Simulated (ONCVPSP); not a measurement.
## Pseudopotential generation for palladium: ONCV, LDA (Perdew-Wang 92), non-relativistic.

ONCVPSP 4.0.1 was run on this input:

```
# ATOM AND REFERENCE CONFIGURATION
# atsym  z   nc   nv     iexc    psfile
  Pd 46.00    6    3  -001012      upf
#
#   n    l    f
    1    0    2.00
    2    0    2.00
    2    1    6.00
    3    0    2.00
    3    1    6.00
    3    2   10.00
    4    0    2.00
    4    1    6.00
    4    2   10.00
#
# PSEUDOPOTENTIAL AND OPTIMIZATION
# lmax
    2
#
#   l,   rc,      ep,       ncon, nbas, qcut
    0    1.10    0.00    4    8    7.30
    1    1.75    0.00    3    6    7.90
    2    1.95    0.00    4    9    7.00
#
# LOCAL POTENTIAL
# lloc, lpopt,  rc(5),   dvloc0
    4    5    1.10    1.00
#
# VANDERBILT-KLEINMAN-BYLANDER PROJECTORs
# l, nproj, debl
    0    1    2.50
    1    2    2.10
    2    2    2.00
#
# MODEL CORE CHARGE
# icmod, fcfact, rcfact
    1    0.45    0.00
#
# LOG DERIVATIVE ANALYSIS
# epsh1, epsh2, depsh
   -4.00    5.00    0.02
#
# OUTPUT GRID
# rlmax, drl
    6.00    0.01
#
# TEST CONFIGURATIONS
# ncnf
    4
# nvcnf
#   n    l    f
    3
    4    0    2.00
    4    1    6.00
    4    2    9.00
#
    3
    4    0    2.00
    4    1    6.00
    4    2    8.00
#
    3
    4    0    2.00
    4    1    6.00
    4    2    7.00
#
    3
    4    0    2.00
    4    1    6.00
    4    2    6.00
#
```

Command:

```bash
oncvpspnr.x < Pd.dat > Pd.out
```

Output (shortened: citation, most of the input echo, consistency checks and plot data are left out):

```
ONCVPSP  (Optimized Norm-Conservinng Vanderbilt PSeudopotential)
scalar-relativistic version 4.0.1

#   n    l    f        energy (Ha)
    1    0    2.00    -8.6013412E+02
    2    0    2.00    -1.2310508E+02
    2    1    6.00    -1.1440842E+02
    3    0    2.00    -2.2060879E+01
    3    1    6.00    -1.8580801E+01
    3    2   10.00    -1.2132207E+01
    4    0    2.00    -2.8890974E+00
    4    1    6.00    -1.8151395E+00
    4    2   10.00    -1.6071479E-01

Reference configufation results
  iterations    30
  all-electron total energy (Ha)   -4.93534693D+03

Begin loop to  construct optimized pseudo wave functions
and semi-local pseudopoentials for all angular momenta

Calculating optimized projector #   1

 for l=   0

    Fraction of norm inside rc  0.680469
    Optimizing pswf for qcut=   7.29 a_B^-1,  ecut=  26.59 Ha
    Residual kinetic energy error=  5.15D-03 Ha

    Energy error per electron        Cutoff
         Ha          eV             Ha
         0.01000     0.27211       24.23
         0.00100     0.02721       79.78
         0.00010     0.00272      142.83
         0.00001     0.00027      189.67

   Wellstate for l =  1  n =  5
     eigenvalue =   0.2849
     asymptotic potential =   0.7849
     half-point radius =  3.6810

Calculating optimized projector #   1

 for l=   1

    Fraction of norm inside rc  0.946487
    Optimizing pswf for qcut=   7.91 a_B^-1,  ecut=  31.27 Ha
    Residual kinetic energy error=  8.65D-08 Ha

    Energy error per electron        Cutoff
         Ha          eV             Ha
         0.01000     0.27211       13.97
         0.00100     0.02721       18.00
         0.00010     0.00272       21.41
         0.00001     0.00027       24.36

Calculating optimized projector #   2

 for l=   1

    Fraction of norm inside rc  0.082224
    Optimizing pswf for qcut=   7.91 a_B^-1,  ecut=  31.27 Ha
    Residual kinetic energy error=  9.25D-08 Ha

    Energy error per electron        Cutoff
         Ha          eV             Ha
         0.01000     0.27211       11.01
         0.00100     0.02721       15.14
         0.00010     0.00272       18.47
         0.00001     0.00027       21.25

   Wellstate for l =  2  n =  6
     eigenvalue =   1.8393
     asymptotic potential =   2.3393
     half-point radius =  4.1124

Calculating optimized projector #   1

 for l=   2

    Fraction of norm inside rc  0.758557
    Optimizing pswf for qcut=   6.99 a_B^-1,  ecut=  24.46 Ha
    Residual kinetic energy error=  2.88D-05 Ha

    Energy error per electron        Cutoff
         Ha          eV             Ha
         0.01000     0.27211       16.47
         0.00100     0.02721       19.95
         0.00010     0.00272       22.89
         0.00001     0.00027       42.90

Calculating optimized projector #   2

 for l=   2

    Fraction of norm inside rc  0.124752
    Optimizing pswf for qcut=   6.99 a_B^-1,  ecut=  24.46 Ha
    Residual kinetic energy error=  9.93D-05 Ha

    Energy error per electron        Cutoff
         Ha          eV             Ha
         0.01000     0.27211       16.88
         0.00100     0.02721       21.07
         0.00010     0.00272       24.44
         0.00001     0.00027       62.87

Construct Vanderbilt / Kleinmman-Bylander projectors

B matrix Hermiticity error, ll=   1
   1   2    4.0810E-09

  Orthonormal projector coefficients  6.5083E+00  8.8825E-01

B matrix Hermiticity error, ll=   2
   1   2    4.5251E-09

  Orthonormal projector coefficients  7.4747E+00 -1.2210E+00

Model core correction analysis
  based on d2Exc/dn_idn_j

d2excae - all-electron derivatives

   -2.950968D-02   -2.723545D-02   -1.683355D-02
   -2.723553D-02   -2.575528D-02   -1.698398D-02
   -1.683372D-02   -1.698409D-02   -1.379981D-02

d2excps - pseudofunction derivatives with no core correction

   -3.623812D-02   -3.319113D-02   -1.857922D-02
   -3.319129D-02   -3.106702D-02   -1.819020D-02
   -1.857951D-02   -1.819036D-02   -1.514653D-02

rms 2nd derivative error    4.153267E-03

Polynomial model core charge

d2excps - pseudofunction derivatives with core correction

   -3.019201D-02   -2.727044D-02   -1.706702D-02
   -2.727057D-02   -2.515446D-02   -1.677096D-02
   -1.706718D-02   -1.677103D-02   -1.471699D-02

rms 2nd derivative error    4.558309E-04

Pseudoatom total energy -126.365701

Diagnostic tests using Vanderbilt-Kleinman-Bylander pseudopotentials
  1 or more projectors used as specified by nproj input data

   l    rcore       rmatch      e in        delta e   norm test  slope test

   0   1.1028616   1.1363469  -2.8890974   0.0000000   1.0000000   1.0000000

   1   1.7585856   1.8119801  -1.8151395  -0.0000014   0.9999997   0.9999992
   1   1.7585856   1.8119801   0.2848605   0.0000149   0.9999967   0.9999967

   2   1.9585162   2.0179810  -0.1607148  -0.0000004   0.9999997   0.9999987
   2   1.9585162   2.0179810   1.8392852  -0.0000000   1.0000000   1.0000000

 Testing for bound ghosts
   n   l    E NL Schr. Eq   E Basis Diag.   E Cutoff

   1   0       -2.889097       -2.888818    154.71

   2   1       -1.815141       -1.815137     50.60

   3   2       -0.160715       -0.159340    115.62

 Testing for highly-localized positive-energy ghosts
       l    <radius>/rc     E Basis Diag.   E Cutoff

Test configuration 0

   n   l     f        eae           eps        diff
   1   0  2.0000 -860.13412314
   2   0  2.0000 -123.10508493
   2   1  6.0000 -114.40841943
   3   0  2.0000  -22.06087880
   3   1  6.0000  -18.58080132
   3   2 10.0000  -12.13220693
   4   0  2.0000   -2.88909738   -2.88909738    0.00D+00
   4   1  6.0000   -1.81513955   -1.81514094   -1.39D-06
   4   2 10.0000   -0.16071479   -0.16071520   -4.05D-07

    Total energies and differences
      AE_ref= -4.93534693D+03  AE_tst= -4.93534693D+03  dif=  0.00D+00
      PS_ref= -1.26365701D+02  PS_tst= -1.26365701D+02  dif= -1.42D-14
      PSP excitation error=  1.42D-14

Test configuration 1

   n   l     f        eae           eps        diff
   1   0  2.0000 -860.55746106
   2   0  2.0000 -123.53077705
   2   1  6.0000 -114.83384300
   3   0  2.0000  -22.48679275
   3   1  6.0000  -19.00669941
   3   2 10.0000  -12.55821209
   4   0  2.0000   -3.31124432   -3.31073180    5.13D-04
   4   1  6.0000   -2.23443339   -2.23402019    4.13D-04
   4   2  9.0000   -0.55490520   -0.55470615    1.99D-04

    Total energies and differences
      AE_ref= -4.93534693D+03  AE_tst= -4.93499690D+03  dif=  3.50D-01
      PS_ref= -1.26365701D+02  PS_tst= -1.26015722D+02  dif=  3.50D-01
      PSP excitation error=  5.59D-05

Test configuration 2

   n   l     f        eae           eps        diff
   1   0  2.0000 -861.07986817
   2   0  2.0000 -124.05754541
   2   1  6.0000 -115.36024506
   3   0  2.0000  -23.01074497
   3   1  6.0000  -19.53071157
   3   2 10.0000  -13.08283976
   4   0  2.0000   -3.82064284   -3.81869534    1.95D-03
   4   1  6.0000   -2.73838568   -2.73696594    1.42D-03
   4   2  8.0000   -1.02671490   -1.02533315    1.38D-03

    Total energies and differences
      AE_ref= -4.93534693D+03  AE_tst= -4.93421154D+03  dif=  1.14D+00
      PS_ref= -1.26365701D+02  PS_tst= -1.25231027D+02  dif=  1.13D+00
      PSP excitation error=  7.24D-04

Test configuration 3

psatom: WARNING lschvkbb convergence error n,l,iter=   3   2   3
ea(ii),et,emin,emax -1.607152E-01 -1.767867E-01 -1.767867E-01 -1.767867E-01
run_config: WARNING for fully non-local PS atom, stg. 1
 WARNING no output for configuration 4

Test configuration 4

psatom: WARNING lschvkbb convergence error n,l,iter=   3   2   3
ea(ii),et,emin,emax -1.607152E-01 -1.767867E-01 -1.767867E-01 -1.767867E-01
run_config: WARNING for fully non-local PS atom, stg. 1
 WARNING no output for configuration 5
```

oncvpspnr.x prints “scalar-relativistic version” in its banner although the run is non-relativistic.

The run took about 3.3 s on one core of a shared server CPU.
